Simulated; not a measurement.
Initial-state core-level shifts of the uranium ion U2+ when its valence configuration changes from [Rn] 5f4. Method: scalar-relativistic Kohn-Sham, r2SCAN, spin-polarised, spherical densities, finite nucleus; open shells are filled with parallel spins first (spin-orbit coupling, left out, can overturn this in heavy ions); meta-GGA in the generalised Kohn-Sham scheme; Fermi nuclear charge, rms radius 5.8571 fm; computed with a radial shooting solver on a logarithmic mesh with Libxc functionals. Shifts are changes of the shell-averaged eigenvalues in eV (positive: less bound); the change of the density at the nucleus, which sets a Mossbauer isomer shift, is in e/bohr^3, on a base of 6.763e+06.

| valence | 4s | 4p | 4f | 6p | density at nucleus |
|---|---|---|---|---|---|
| 5f3.5 7p0.5 | -3.794 | -3.790 | -3.802 | -2.533 | +45.2 |
| 5f3 6d1 | -4.814 | -4.804 | -4.833 | -2.319 | +78.2 |
| 5f3 7s1 | -6.472 | -6.464 | -6.489 | -3.821 | +319.9 |
| 5f2.5 7p1.5 | -11.932 | -11.916 | -11.956 | -7.612 | +150.5 |
| 5f3 7s0.5 7p0.5 | -7.136 | -7.127 | -7.153 | -4.458 | +202.7 |
| 5f2 6d2 | -10.040 | -10.016 | -10.077 | -4.653 | +165.7 |
| 5f2 6d1.5 7p0.5 | -11.650 | -11.626 | -11.686 | -6.113 | +175.9 |
| 5f2 7p2 | -16.271 | -16.247 | -16.302 | -10.156 | +211.1 |
| 5f1 7s1 7p2 | -24.172 | -24.126 | -24.214 | -14.142 | +608.4 |

Timing: 10 timed runs behind this took 0.26 to 0.29 s of wall time each (median 0.27 s), on one thread (processor not recorded).
